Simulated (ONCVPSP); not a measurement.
Plane-wave convergence, ONCV potential for niobium

Nb, optimised norm-conserving Vanderbilt (ONCV), made with ONCVPSP 4.0.1 (BLYP, scalar-relativistic). Core [Ar] 3d10, reference 4s2 4p6 4d5. Waves: 4s: rc 1.70 bohr, ncon 4, nbas 7, qcut 7 1/bohr, 2 projectors, debl 2 Ha; 4p: rc 1.40 bohr, ncon 4, nbas 8, qcut 4.7 1/bohr, 2 projectors, debl 1.2 Ha; 4d: rc 1.75 bohr, ncon 5, nbas 8, qcut 6.6 1/bohr, 2 projectors, debl 3.1 Ha. Local part: polynomial inside 1.05 bohr (lpopt 5, dvloc0 2 Ha). Core correction: Teter function, fcfact 1.75, rcfact 1.05.

In the s channel the program set the typed energies aside and used -2.079, 0.250 Ha. In the p channel the program set the typed energies aside and used -1.204, 0.250 Ha.

Problem. For each optimised wave give the share of its norm inside rc, the residual kinetic energy above qcut (Ha) and the cutoffs (Ha) for errors of 10, 1, 0.1 and 0.01 mHa per electron.

Solution.

```tsv
wave	norm inside rc	residual KE	10 mHa	1 mHa	0.1 mHa	0.01 mHa
4s	0.904	7.0e-06	13.9	18.2	21.4	24.1
s projector 2	0.030	4.5e-06	9.1	15.7	19.9	23.4
4p	0.627	4.1e-03	8.3	56.4	102.0	131.1
p projector 2	0.074	9.5e-04	6.9	11.2	39.3	125.0
4d	0.364	6.6e-05	12.4	17.0	21.1	39.6
d projector 2	0.123	7.7e-04	16.4	21.3	35.2	83.3
```

The occupied waves need 56 Ha and 102 Ha for 1 and 0.1 mHa. 2 of 4 tests not solved or not reliable.

The ONCVPSP run behind this took 5.2 s (wall time) on one thread (processor not recorded).
